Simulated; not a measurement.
# Molecular dynamics of ClF2HSi

Input file:

```yaml
crystal:
  periodic: [false, false, false]
  atoms:
    - { symbol: Si, position_ang: [-0.077124, 0.055227, 0.037268] }
    - { symbol: Cl, position_ang: [0.044716, 0.002663, 2.141422] }
    - { symbol: F, position_ang: [1.424665, -0.10745, -0.490348] }
    - { symbol: H, position_ang: [-0.628547, 1.105662, -0.833316] }
    - { symbol: F, position_ang: [-0.629387, -1.302876, -0.575673] }
basis:
  gaussian: { orbitals: "6-31G" }
hamiltonian:
  xc: r2scan
  dispersion: d4
md:
  timestep: 2.5
  n_steps: 40
  ensemble: nvt_langevin
  temperature: 700.0
  initial_velocities: maxwell_boltzmann
  seed: 683157
  friction: 0.05
```

Run as:

```bash
$ dft run input.yaml --threads 1 --pin off --max-ram 2048MiB --backend cpu --events-out ev --progress --plain --runs-dir out
```

It goes on from the last frame of an earlier run, with new velocities.

Output, in part (step lines, the closing report, with atoms numbered from 0):

```
md step     0: t =     0.00 fs  T =   560.0 K  F+E_penalty+E_count = -25845.98213121 eV  E_kin = 0.361928 eV  (22 SCF iters)
[... lines left out ...]
Total energy: -25846.31687196 eV, -949.8346257818 hartree
Atom 0 at     0.136929     0.036107    -0.015798 Å, force    -0.191979    -0.559638     0.926579 eV/Å
Atom 1 at     0.365273     0.322943     2.155125 Å, force     0.199875     0.233074    -0.784335 eV/Å
Atom 2 at     1.601623    -0.303019    -0.803354 Å, force    -0.434190     0.846806     0.183693 eV/Å
Atom 3 at    -0.896782     1.026065    -0.536151 Å, force     0.850991    -0.178170    -0.108323 eV/Å
Atom 4 at    -0.512150    -1.500808    -0.039657 Å, force    -0.424696    -0.342072    -0.217614 eV/Å
Dipole moment:    -0.255710     0.529097    -0.346847 e Å
```

The steps, from the saved trajectory:

```csv
time (fs),T (K),potential energy less start (eV)
0,560,0.000
2.5,648,0.145
5,730,0.117
7.5,1196,-0.143
10,1204,-0.285
12.5,1647,-0.407
15,1041,-0.365
17.5,1142,-0.263
20,757,-0.057
22.5,679,0.106
25,573,0.084
27.5,490,0.096
30,618,0.064
32.5,564,-0.009
35,865,-0.069
37.5,966,-0.065
40,1376,-0.203
42.5,1446,-0.299
45,1065,-0.257
47.5,1091,-0.351
50,1165,-0.465
52.5,551,-0.282
55,535,-0.421
57.5,281,-0.251
60,558,-0.278
62.5,583,-0.412
65,572,-0.347
67.5,580,-0.402
70,531,-0.418
72.5,394,-0.402
75,560,-0.451
77.5,370,-0.378
80,481,-0.275
82.5,462,-0.299
85,334,-0.208
87.5,860,-0.280
90,1145,-0.406
92.5,1072,-0.387
95,600,-0.340
97.5,605,-0.351
100,421,-0.335
```

The run went to its last step. The mean temperature of the second half is 14 % below the set value. A step of 2.5 fs is long for free X–H stretches (periods near 10 fs) and can bias their spread and the temperature. A run of 0.1 ps of so small a system gives no equilibrium averages. Limits of this set-up: no polarisation functions.

The same pairs are bonded in the first frame and the last. Pairs count as bonded within 1.25 times the sum of covalent radii (0.12 Å more for H–H).

Last frame:

```xyz
5
Properties=species:S:1:pos:R:3
Si 0.137 0.036 -0.016
Cl 0.365 0.323 2.155
F 1.602 -0.303 -0.803
H -0.897 1.026 -0.536
F -0.512 -1.501 -0.040
```

Time of the run: 94 s on 1 thread of Arm Neoverse V2, on a shared host, peak memory 0.1 GiB.
